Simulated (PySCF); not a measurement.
Screening by computed properties: pick the candidate that meets the target.

Each SMILES stands for a single optimised conformer of the isolated species, non-relativistic unless stated; the electronic structure was computed with PySCF and density fitting.

Dipoles, sizes and rotational constants follow the conformer. The torsions of the flexible species, by atom-mapped SMILES:
- `[CH3:1][C:2]([CH3:3])=[N:4]/[N:5]=[CH:6]\[C:7]([CH3:8])([CH3:9])[CH3:10]`: C2–N4–N5–C6 109°, N5–C6–C7–C8 57°
- `[CH3:1][CH2:2][CH2:3]/[C:4](=[N:5]/[NH:6][CH3:7])[CH:8]1[CH2:9][CH2:10]1`: C1–C2–C3–C4 180°, C2–C3–C4–N5 -116°, C4–N5–N6–C7 160°, C3–C4–C8–C9 108°
- `[CH2:1]=[CH:2][C+:3]([CH3:4])/[CH:5]=[CH:6]/[S:7][CH2:8][CH3:9]`: C1–C2–C3–C4 -1°, C2–C3–C5–C6 -179°, C5–C6–S7–C8 -179°, C6–S7–C8–C9 179°

The conformers of `C=CCNN(CC)C1CC1`, `C=CCN(C=C)NCCC`, `CC(C)C1=NN(C)C[C@H]1C` and `CN(C1CC1)N1CCCC1` aren't listed.

Question: Wanted: HOMO energy below -6.4 eV (PBE0/pcSseg-1) and HOMO–LUMO gap below 5.8 eV (PBE0/pcSseg-1), at GFN2-xTB geometries. Which candidate meets both?
A. `CCC/C(=N/NC)C1CC1`
B. `CN(C1CC1)N1CCCC1`
C. `CC(C)(C)/C=N\N=C(C)C`
D. `CC(C)C1=NN(C)C[C@H]1C`
E. `C=C[C+](C)/C=C/SCC`
F. `C=CCNN(CC)C1CC1`
G. `C=CCN(C=C)NCCC`

Answer: E. Computed values:
| species | HOMO energy | HOMO–LUMO gap |
| --- | --- | --- |
| C=C[C+](C)/C=C/SCC | -11.34 eV | 3.64 eV |
| C=CCNN(CC)C1CC1 | -6.54 eV | 6.91 eV |
| CC(C)(C)/C=N\N=C(C)C | -6.35 eV | 6.29 eV |
| CN(C1CC1)N1CCCC1 | -6.01 eV | 7.39 eV |
| CCC/C(=N/NC)C1CC1 | -5.80 eV | 6.41 eV |
| C=CCN(C=C)NCCC | -5.63 eV | 5.68 eV |
| CC(C)C1=NN(C)C[C@H]1C | -5.51 eV | 5.98 eV |

Time and hardware: 7 timed runs behind this (PBE0/pcSseg-1 NMR shielding; inputs of 22 to 26 atoms) took 41 s to 2.9 min of wall time each (median 89 s), on one thread of various Arm Neoverse and Intel Xeon processors (where recorded). Some hosts were shared with other jobs, which can slow a run.
